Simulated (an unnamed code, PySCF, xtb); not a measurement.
Reaction 2 R1 + R2 + R3 + 2 R4 → 5 P1 + P2, each structure at its B3LYP-D3(BJ)/def2-SVP stationary point, reached from a drawn start (curvature not checked).
R1: CH4 (SMILES C), charge 0, multiplicity 1.
P1: H2 (SMILES [H][H]), charge 0, multiplicity 1.
R2, H2O (SMILES O) (charge 0, multiplicity 1):
```xyz
3

O      0.0000     0.0000     0.4007
H      0.0000     0.7570    -0.2004
H      0.0000    -0.7570    -0.2004
```
R3: HCl (SMILES Cl), charge 0, multiplicity 1.
R4, SiH4 (SMILES [SiH4]) (charge 0, multiplicity 1):
```xyz
5

Si     0.00000     0.00000     0.00000
H      0.86055     0.86055     0.86055
H     -0.86055    -0.86055     0.86055
H     -0.86055     0.86055    -0.86055
H      0.86055    -0.86055    -0.86055
```
P2: C2H9ClOSi2 (SMILES C[Si](C)(Cl)O[SiH3]), charge 0, multiplicity 1.

| level | reaction energy (eV) | minus MP2/CBS(cc-pV(T+d)Z, cc-pV(Q+d)Z) + ΔCCSD(T)/cc-pV(T+d)Z |
|---|---|---|
| GFN1-xTB | -0.951 | 1.217 |
| GFN2-xTB | -0.024 | 2.143 |
| HF/cc-pV(D+d)Z | -0.872 | 1.296 |
| HF/cc-pV(T+d)Z | -1.451 | 0.716 |
| HF/cc-pV(Q+d)Z | -1.449 | 0.719 |
| SVWN5/def2-TZVPP | -2.020 | 0.147 |
| PBE/def2-TZVPP | -1.774 | 0.394 |
| PBE-D3(BJ)/def2-TZVPP | -1.997 | 0.171 |
| PBE-D4/def2-TZVPP | -2.045 | 0.123 |
| BLYP/def2-TZVPP | -1.655 | 0.513 |
| BLYP-D3(BJ)/def2-TZVPP | -2.147 | 0.020 |
| BLYP-D4/def2-TZVPP | -2.202 | -0.035 |
| r2SCAN/def2-TZVPP | -2.205 | -0.037 |
| r2SCAN-D3(BJ)/def2-TZVPP | -2.285 | -0.117 |
| r2SCAN-D4/def2-TZVPP | -2.280 | -0.112 |
| B3LYP/def2-TZVPP | -1.676 | 0.492 |
| B3LYP-D3(BJ)/def2-TZVPP | -2.090 | 0.078 |
| B3LYP-D4/def2-TZVPP | -2.109 | 0.059 |
| PBE0/def2-TZVPP | -1.736 | 0.432 |
| PBE0-D3(BJ)/def2-TZVPP | -1.956 | 0.212 |
| PBE0-D4/def2-TZVPP | -1.976 | 0.192 |
| M06-2X/def2-TZVPP | -2.458 | -0.290 |
| wB97X-V/def2-TZVPP | -2.048 | 0.119 |
| wB97M-V/def2-TZVPP | -2.162 | 0.006 |
| MP2/cc-pV(D+d)Z | -1.760 | 0.408 |
| MP2/cc-pV(T+d)Z | -2.414 | -0.247 |
| MP2/cc-pV(Q+d)Z | -2.474 | -0.306 |
| MP2/CBS(cc-pV(T+d)Z, cc-pV(Q+d)Z) | -2.519 | -0.352 |
| SCS-MP2/cc-pV(D+d)Z | -1.541 | 0.627 |
| SCS-MP2/cc-pV(T+d)Z | -2.169 | -0.002 |
| SCS-MP2/cc-pV(Q+d)Z | -2.224 | -0.056 |
| CCSD/cc-pV(D+d)Z | -1.254 | 0.913 |
| CCSD/cc-pV(T+d)Z | -1.904 | 0.263 |
| CCSD(T)/cc-pV(D+d)Z | -1.371 | 0.797 |
| CCSD(T)/cc-pV(T+d)Z | -2.063 | 0.105 |
| MP2/CBS(cc-pV(T+d)Z, cc-pV(Q+d)Z) + ΔCCSD(T)/cc-pV(T+d)Z | -2.167 | 0.000 |

 The comparison column counts from a level with limits of its own.

P less R. No zero-point or thermal terms. One arrangement of each flexible species, with no search for the lowest.

Frozen-core correlation throughout. CBS: X⁻³ extrapolation of the correlation energy, Hartree–Fock from the larger set.

Programs: unnamed code; PySCF for M06-2X and the D3/D4 terms; xtb for the GFN methods. No computed number here is a measurement.
